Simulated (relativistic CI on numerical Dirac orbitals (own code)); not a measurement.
# Calculated levels, Rg LI

Computed by Dirac-Coulomb-Breit CI, orbitals from a KLI potential per configuration, model QED, unscaled Slater integrals (own radial code, finite nucleus).

Configuration list (outside the closed core [Kr]): 4d¹⁰4f¹⁴5s, 4d¹⁰4f¹⁴5p, 4d¹⁰4f¹⁴5d, 4d¹⁰4f¹³5s², 4d¹⁰4f¹⁴5f, 4d¹⁰4f¹⁴5g, 4d¹⁰4f¹³5s5p, 4d⁹4f¹⁴5s², 4d¹⁰4f¹⁴6s, 4d¹⁰4f¹³5s5d, 4d¹⁰4f¹⁴6p, 4d¹⁰4f¹³5s5f, 4d⁹4f¹⁴5s5p, 4d¹⁰4f¹⁴6d, 4d¹⁰4f¹³5s6s, 4d¹⁰4f¹⁴6f, 4d¹⁰4f¹³5s5g. Double excitations out of closed p, d and f shells are left out; levels of such configurations are missing from the list, as are those of other unlisted configurations, and high levels can miss mixing partners.

The lowest level is 4d¹⁰4f¹⁴5s ²S1/2, with 100 % of that term; Hund's rules for 4d¹⁰4f¹⁴5s give ²S with J = 1/2, in agreement.

```tsv
No.	Configuration	Term	J	E (Ry)	%	Next component (%)	Landé g
1	4d¹⁰4f¹⁴5s	²S	1/2	0.0000	100		1.994
2	4d¹⁰4f¹⁴5p	²P°	1/2	8.1733	100		0.658
3	4d¹⁰4f¹⁴5p	²P°	3/2	27.5132	100		1.328
4	4d¹⁰4f¹³5s²	²F°	7/2	28.4029	100		1.134
5	4d¹⁰4f¹³5s²	²F°	5/2	31.0314	100		0.847
6	4d¹⁰4f¹³5s5p	⁴D	7/2	35.6672	31	27 ⁴F	1.176
7	4d¹⁰4f¹³5s5p	²G	9/2	36.2613	42	33 ⁴G	1.179
8	4d¹⁰4f¹³5s5p	²G	7/2	36.2798	33	28 ²F	1.109
9	4d¹⁰4f¹³5s5p	²D	5/2	36.2941	39	26 ²F	1.081
10	4d¹⁰4f¹³5s5p	⁴G	5/2	38.3148	55	16 ²F	0.770
11	4d¹⁰4f¹³5s5p	²G	7/2	38.9074	42	31 ⁴G	0.985
12	4d¹⁰4f¹³5s5p	²D	5/2	38.9560	29	28 ²F	0.979
13	4d¹⁰4f¹³5s5p	⁴F	3/2	38.9641	45	41 ²D	0.656
14	4d¹⁰4f¹⁴5d	²D	3/2	39.8690	98	1 4d¹⁰4f¹³5s5p ⁴F	0.792
15	4d¹⁰4f¹⁴5d	²D	5/2	43.1771	100		1.195
16	4d¹⁰4f¹³5s5p	⁴G	11/2	55.1539	100		1.265
17	4d¹⁰4f¹³5s5p	²D	3/2	55.3147	74	23 ⁴D	0.866
18	4d¹⁰4f¹³5s5p	⁴D	5/2	55.3631	38	30 ²F	1.144
19	4d¹⁰4f¹³5s5p	²F	7/2	55.4410	35	29 ⁴D	1.220
20	4d¹⁰4f¹³5s5p	⁴F	9/2	55.4518	55	27 ²G	1.236
21	4d¹⁰4f¹³5s5p	²D	5/2	56.2493	68	20 ²F	1.112
22	4d¹⁰4f¹³5s5p	²G	9/2	56.3431	72	15 ⁴F	1.145
23	4d¹⁰4f¹³5s5p	²F	7/2	56.5584	68	16 ²G	1.118
24	4d¹⁰4f¹³5s5p	⁴D	1/2	57.6643	100		-0.017
25	4d¹⁰4f¹³5s5p	⁴D	3/2	57.8348	63	24 ⁴F	0.947
26	4d¹⁰4f¹³5s5p	²G	9/2	57.9291	60	36 ⁴G	1.134
27	4d¹⁰4f¹³5s5p	⁴F	5/2	58.0381	48	22 ⁴D	1.059
28	4d¹⁰4f¹³5s5p	⁴F	7/2	58.0835	32	29 ⁴G	1.094
29	4d¹⁰4f¹⁴5f	²F°	5/2	58.1066	100		0.852
30	4d¹⁰4f¹³5s5p	²D	3/2	58.8600	71	27 ⁴F	0.688
31	4d¹⁰4f¹³5s5p	²G	7/2	58.9996	69	17 ²F	0.951
32	4d¹⁰4f¹⁴5f	²F°	7/2	59.0425	100		1.139
33	4d¹⁰4f¹³5s5p	²F	5/2	59.1711	69	14 ⁴G	0.873
34	4d⁹4f¹⁴5s²	²D	5/2	66.8153	99	1 4d¹⁰4f¹³5s5p ²D	1.190
35	4d¹⁰4f¹³5s5d	⁴P°	5/2	67.6819	59	28 ⁴D°	1.467
36	4d¹⁰4f¹³5s5d	²P°	3/2	68.0156	43	20 ²D°	1.199
37	4d¹⁰4f¹³5s5d	²H°	9/2	68.0182	50	34 ⁴H°	0.966
38	4d¹⁰4f¹³5s5d	⁴F°	7/2	68.1047	39	29 ⁴D°	1.210
39	4d¹⁰4f¹³5s5d	²H°	11/2	68.1808	47	41 ⁴H°	1.122
40	4d¹⁰4f¹³5s5d	²F°	5/2	68.3206	33	28 ²D°	1.019
41	4d¹⁰4f¹³5s5d	²G°	9/2	68.4121	32	28 ⁴G°	1.153
42	4d¹⁰4f¹³5s5d	²G°	7/2	68.4464	41	25 ²F°	1.019
43	4d¹⁰4f¹⁴6s	²S	1/2	69.1159	100		1.997
44	4d¹⁰4f¹³5s5d	⁴H°	7/2	70.5591	84	13 ²G°	0.700
45	4d¹⁰4f¹³5s5d	⁴D°	3/2	70.6577	22	22 ²D°	1.027
46	4d¹⁰4f¹³5s5d	²D°	5/2	70.7868	27	26 ²F°	0.965
47	4d¹⁰4f¹³5s5d	⁴D°	1/2	70.8257	54	29 ²P°	0.621
48	4d¹⁰4f¹³5s5d	⁴F°	3/2	70.8502	42	28 ²D°	0.878
49	4d¹⁰4f¹³5s5d	²H°	9/2	70.8539	47	38 ⁴H°	0.962
50	4d¹⁰4f¹³5s5d	⁴G°	5/2	71.0040	55	25 ²F°	0.777
51	4d¹⁰4f¹³5s5d	²G°	7/2	71.1298	36	30 ⁴G°	1.004
52	4d¹⁰4f¹³5s5d	⁴H°	13/2	71.2052	100		1.224
53	4d¹⁰4f¹³5s5d	²D°	5/2	71.3838	50	19 ⁴P°	1.245
54	4d¹⁰4f¹³5s5d	²D°	3/2	71.4116	55	28 ²P°	1.026
55	4d¹⁰4f¹³5s5d	⁴G°	11/2	71.5236	65	27 ²H°	1.205
56	4d¹⁰4f¹³5s5d	⁴F°	9/2	71.5268	56	35 ²G°	1.228
57	4d¹⁰4f¹³5s5d	²F°	7/2	71.5406	42	35 ⁴D°	1.223
58	4d¹⁰4f¹³5s5d	²P°	1/2	71.6421	94	5 ⁴P°	0.747
59	4d¹⁰4f¹³5s5d	²H°	11/2	71.7561	68	17 ⁴G°	1.120
60	4d¹⁰4f¹³5s5d	²P°	3/2	71.8702	83	7 ⁴P°	1.302
61	4d¹⁰4f¹³5s5d	²D°	5/2	71.8854	54	34 ²F°	1.073
62	4d¹⁰4f¹³5s5d	²F°	7/2	71.9581	61	23 ²G°	1.100
63	4d¹⁰4f¹³5s5d	²G°	9/2	72.0363	68	14 ⁴G°	1.093
64	4d¹⁰4f¹⁴5g	²G	7/2	73.1809	100		0.885
65	4d¹⁰4f¹⁴5g	²G	9/2	73.3457	100		1.108
66	4d¹⁰4f¹⁴6p	²P°	1/2	73.3542	99		0.661
67	4d¹⁰4f¹³5s5d	⁴P°	1/2	73.6531	78	15 ⁴D°	2.134
68	4d¹⁰4f¹³5s5d	⁴D°	3/2	73.8726	49	31 ⁴P°	1.271
69	4d¹⁰4f¹³5s5d	⁴D°	5/2	73.9518	18	17 4d⁹4f¹⁴5s5p ⁴P°	1.214
70	4d¹⁰4f¹³5s5d	²H°	11/2	73.9794	59	34 ⁴H°	1.110
```

Energies count from the lowest computed level; ° marks odd parity.

The mean weight of the leading LS term, summed over parents, in these 70 levels is 63 %, and that of the leading jj configuration (from the same eigenvectors) 98 %, so jj coupling describes them better and the LS labels are nominal.

At this charge energies of transitions that change n are usually good to better than 1 %, and those within a shell (Δn = 0) to a few per cent.

LS names give the leading component of a level, which can be under half, so a name can repeat, a term be missing and a line seem to break the LS rules.

The run behind this took 1.1 s of wall time on one thread of Arm Neoverse V2. The host was shared with other jobs.
